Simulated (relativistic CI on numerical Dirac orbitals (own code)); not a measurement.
One change at a time: Sg XCV

Base calculation: Dirac-Coulomb-Breit CI, KLI orbitals optimised for each configuration, model QED (radiative potential, 1s self-energy scaled to tabulated hydrogen-like ionisation energies), unscaled Slater integrals.

Configuration list (outside the closed core [Ne]): 3s2, 3s 3p, 3p2, 3s 3d, 3d2, 3p 3d, 3p 4s, 3s 4s, 3d 4s, 3s 4p, 3s 4d, 3s 4f, 3s 5s, 3s 5p, 4s2, 3s 5d, 3s 5f, 3s 5g, 3s 6s, 3s 6p, 3s 6d. Levels of other configurations are missing.

Variants: (1) P86 correlation estimate; (2) configuration mixing switched off; (3) Breit term removed. Shifts of the energy above 3s2 1S_0, in eV, for the lowest level and the first level of each name with at least 55 % of one term (blank where a level changes its place among those of its configuration and J or its character, or is not in the variant):

```tsv
Level	Base	Δ(1)	Δ(2)	Δ(3)
3s2 1S_0	0.00	0.00	0.00	0.00
3s 3p 3P°_0	255.97	+0.03	-4.15	-17.06
3s 3p 3P°_1	283.07	+0.03	-3.47	-15.34
3p2 3P_0	604.58	+0.07	-7.41	-34.80
3s 3p 3P°_2	2499.41	+0.03	-4.30	+5.95
3s 3p 1P°_1	2558.40	+0.03	-2.08	+4.86
3p2 3P_1	2821.78	+0.06	-4.16	-11.92
3s 3d 3D_1	2835.67	-0.02	-5.03	+8.21
3p 3d 3F°_2	3106.63	+0.01	-4.88	-7.16
3s 3d 3D_3	3266.11	-0.02	-4.79	+18.10
3s 3d 1D_2	3293.03	-0.02	-7.24	+16.55
3p2 3P_2	5075.49	+0.07	-4.65	+10.23
3p2 1S_0	5107.59	+0.07	-2.21	+8.09
3p 3d 3P°_1	5392.16	+0.01	-5.13	+13.15
```

At this charge energies of transitions that change n are usually good to better than 1 %, and those within a shell (Δn = 0) to a few per cent.

Ionisation energy from the two ground configurations alone: base 17308.5 eV; Breit term removed 17334.2 eV. The NIST ASD value (theoretical) is 17300 eV.

LS names give the leading component of a level, which can be under half, so a name can repeat, a term be missing and a line seem to break the LS rules.

Run times: 4 timed runs behind this took 0.38 to 1.1 s of wall time each, on one thread (processor not recorded).
